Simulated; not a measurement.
Energy profile

The step: CH₃AlCl₂ ([CH3][Al]([Cl])[Cl]) + C₃H₆O (CC(C)=O) → C₄H₉AlCl₂O ([CH3][C]([CH3])([CH3])[O][Al]([Cl])[Cl]); bonds formed: C2–C6; dative contacts that become bonds: Al1–O5; bonds broken: Al1–C2 (atoms numbered as in the saddle structure below).

```
17
angstrom
Al -1.7600 0.4629 -0.5208
C -0.7034 -1.2874 -0.2364
Cl -2.0603 0.7817 -2.5848
Cl -3.4606 0.3506 0.7089
O -0.4882 1.5263 0.1388
C 0.4033 0.5761 0.2139
C 1.4319 0.5436 -0.8734
C 0.8265 0.1502 1.5807
H -0.9505 -1.6959 0.7436
H 0.2531 -1.6760 -0.5738
H -1.4275 -1.6954 -0.9671
H 0.9662 0.6203 -1.8558
H 2.0491 1.4381 -0.7285
H 2.0735 -0.3345 -0.8199
H 1.3609 -0.7983 1.5754
H -0.0247 0.1103 2.2581
H 1.5108 0.9275 1.9411
```

Electronic energies by CCSD(T) at an estimated basis limit (MP2 extrapolated from triple and quadruple zeta, plus CCSD(T) − MP2 in triple zeta), on PBE0-D4/def2-TZVP structures; C4H9AlCl2O, singlet; no counterpoise correction. Program: an electronic-structure code. Basis: def2-TZVPP and def2-QZVPP. Cores are frozen in the correlated methods. Extrapolation: Hartree–Fock as exp(−7.88 √X), correlation as X^−2.97.

Problem. Give the profile in eV, counted from the separated reactants. (Judge from chemistry; the value comes from the calculation.)

Solution. Computed:
```json
{"point": "separated: CH3AlCl2 (linked as [CH3][Al]([Cl])[Cl]; Al1, C2, Cl3, Cl4, H9, H10, H11; singlet) + C3H6O (linked as [CH3][C]([CH3])[O]; O5, C6, C7, C8, H12, H13, H14, H15, H16, H17; singlet)", "eV": "0.000"}
{"point": "start structure", "eV": "-1.235"}
{"point": "saddle", "eV": "-0.222"}
{"point": "end structure", "eV": "-1.756"}
```
The saddle lies below the separated reactants: the barrier is submerged.

The T1 diagnostic stays at or below 0.014.

For scale, one of the runs: CCSD(T)/def2-TZVPP, 407 basis functions, launched by `dft run in.yaml --threads 4 --pin off --events-out ev --progress --plain --max-ram 63488MiB --backend cuda --devices 0, --max-vram 37GiB`. Time: 33 s of wall clock on 4 CPU threads of an AMD EPYC 7R13 and a share of one NVIDIA H100; the host was shared. Peak host memory: 0.96 GiB.
